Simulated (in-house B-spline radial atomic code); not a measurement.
# Fm³⁺: [Kr] (4d3/2)3 (4d5/2)6 4f14 5s2 5p6 5d10 5f12 6s2 6p6 (with a hole in an inner shell)

Level of theory: Dirac-Hartree-Fock, average of the jj configuration, Fermi nucleus of rms radius 5.88517 fm; calculated with an all-electron radial atomic-structure program (B-spline basis).

Z_r = [3n² - l(l+1)]/(2<r>); Z_e = n√(-2ε); the last column is Slater's effective charge. Values are occupation-weighted means over j. An effective charge above Z reflects the relativistic contraction of the inner shells.

| shell | electrons | ε (eV) | <r> (bohr) | Z_r | Z_e | Slater |
| --- | --- | --- | --- | --- | --- | --- |
| 1s | 2 | -143100 | 0.01201 | 124.95 | 102.56 | 99.70 |
| 2s | 2 | -27874 | 0.04946 | 121.31 | 90.53 | 95.85 |
| 2p | 6 | -23038 | 0.04712 | 106.10 | 82.30 | 95.85 |
| 3s | 2 | -7355.8 | 0.1293 | 104.44 | 69.76 | 88.75 |
| 3p | 6 | -6000.9 | 0.1343 | 93.06 | 63.00 | 88.75 |
| 3d | 10 | -4718 | 0.1247 | 84.18 | 55.87 | 78.85 |
| 4s | 2 | -2046.1 | 0.2784 | 86.20 | 49.05 | 72.25 |
| 4p | 6 | -1589.8 | 0.3002 | 76.61 | 43.24 | 72.25 |
| 4d | 9 | -1105.3 | 0.3139 | 66.90 | 36.05 | 61.20 |
| 4f | 14 | -658.23 | 0.3023 | 59.54 | 27.82 | 50.45 |
| 5s | 2 | -513.85 | 0.5675 | 66.08 | 30.73 | 43.20 |
| 5p | 6 | -362.33 | 0.6357 | 57.42 | 25.80 | 43.20 |
| 5d | 10 | -193.1 | 0.7382 | 46.73 | 18.84 | 29.85 |
| 6s | 2 | -101.67 | 1.251 | 43.16 | 16.40 | 13.05 |
| 6p | 6 | -61.677 | 1.528 | 34.68 | 12.77 | 13.05 |
| 5f | 12 | -44.692 | 1.02 | 30.89 | 9.06 | 19.15 |

The least bound orbital is 5f7/2 at -43.72 eV, while the most diffuse is 6p3/2 (<r> = 1.608 bohr against 1.032 bohr): energy order and size order differ. The part-filled 4d shell lies below the filled 6p shell in orbital energy.

For the 1s electron the small component carries 15.5 % of the norm, the zero-frequency Breit interaction raises the level by 687.8 eV, self-energy by 496.5 eV, and vacuum polarisation lowers it by 141.1 eV.

The run behind this took 1.9 s on one thread (processor not recorded).
